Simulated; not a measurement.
At+, configuration [Hg] 6p4. Method: Dirac Kohn-Sham, LDA (Slater exchange, Perdew-Wang correlation), spin-unpolarised, spherical densities, point nucleus; open shells fill j = l - 1/2 first; computed with a radial shooting solver on a logarithmic mesh with Libxc functionals.

Spin-orbit splittings of the eigenvalues, e(l+1/2) - e(l-1/2), with zeta = 2 splitting/(2l+1) and mean radii in bohr:

| shell | occ. | splitting (eV) | zeta (eV) | <r> j=l-1/2 | <r> j=l+1/2 |
|---|---|---|---|---|---|
| 2p | 6 | 2598 | 1732 | 0.05197 | 0.06127 |
| 3p | 6 | 585.6 | 390.4 | 0.1560 | 0.1729 |
| 3d | 10 | 123.2 | 49.28 | 0.1498 | 0.1549 |
| 4p | 6 | 146.5 | 97.67 | 0.3634 | 0.3986 |
| 4d | 10 | 27.31 | 10.93 | 0.4002 | 0.4113 |
| 4f | 14 | 6.499 | 1.857 | 0.4150 | 0.4209 |
| 5p | 6 | 30.09 | 20.06 | 0.8339 | 0.9205 |
| 5d | 10 | 3.942 | 1.577 | 1.102 | 1.140 |
| 6p | 4 | 3.373 | 2.248 | 2.274 | 2.575 |

Cost: the calculation behind this took 0.16 s of wall time on one thread (processor not recorded).
